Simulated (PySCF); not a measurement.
## What settings do to a single point of [Pb(CCH)]+

The sound run of [Pb(CCH)]+ (singlet) uses PySCF 2.14.0, RKS B3LYP, Pb def2-SVP with ECP60, C def2-SVP, H def2-SVP; non-relativistic Hamiltonian with scalar-relativistic core potentials where named; density fitting; no spin-orbit coupling, grid (50, 194), threshold 1e-8 Eh and 55 cycles, at the relaxed geometry:

```xyz
4

Pb    0.0000    0.0000   -0.1879
C     0.0000    0.0000    1.9875
C     0.0000    0.0000    3.2173
H     0.0000    0.0000    4.2985
```

There Pb1 has a Mulliken charge of 1.06 e and the dipole about the centre of mass is 1.06 D. Each run below changes one thing and starts from free metal ions and neutral atoms unless it says otherwise; with 55 cycles, smearing, a level shift and second-order steps follow where DIIS fails, and their cycles count. Energy shifts count from the sound run.

```
                             change    outcome  cycles  energy shift (eV)  largest force component (eV/Å)  charge on Pb1 (e)  dipole about the centre of mass (D)
             all coordinates × 0.94  converged      12               0.55                            6.06               1.00                                 1.57
                    threshold 0.001  converged       9             0.0002                            0.04               1.07                                 1.01
spin (2S) set to 1, limit 67 cycles    refused       –                  –                               –                  –                                    –
                     grid (40, 110)  converged      12            -0.0037                            0.02               1.06                                 1.07
```

Task: How does the run with this change end: start from the bare core Hamiltonian, limit 76 cycles?

Result: outcome converged, cycles 13, energy shift (eV) 0.0000, largest force component (eV/Å) 0.01, charge on Pb1 (e) 1.06, dipole about the centre of mass (D) 1.06.

Forces carry noise of the integration grid, about 0.01 to 0.03 eV/Å.

Cost: 6 of the runs behind this (PySCF; inputs of 4 atoms) took 0.8 to 3.8 s of wall time each (median 1 s), on 2 threads of Arm Neoverse V2. The hosts were shared with other jobs.
